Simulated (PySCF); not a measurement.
Method: B3LYP-D3(BJ)/def2-TZVP // PBE-D3(BJ)/def2-SVP (PySCF). Gas-phase values, no solvent. One relaxed conformer stands for a flexible species; it need not be the lowest. B3LYP has the VWN-RPA correlation part, as in Gaussian. 

Reference species: [Zr(CH3)2(H)2] (neutral, multiplicity 1).

| Quantity | Value |
|---|---|
| coordination number | 4 |
| HOMO–LUMO gap | 5.77 eV |
| charge on the central atom (Mulliken) | 1.08 e |

Changed species: [Zr(CH3)3(H)] (1 of 4 CH3 replaced by H; the reference has 2 of 4 CH3 replaced by H).

Q: What does the change do to the coordination number, HOMO–LUMO gap and charge on the central atom (Mulliken)?

A: the coordination number stays essentially unchanged; the HOMO–LUMO gap rises by 0.25 eV, to 6.02 eV; the charge on the central atom (Mulliken) goes up by 0.21 e, to 1.29 e.
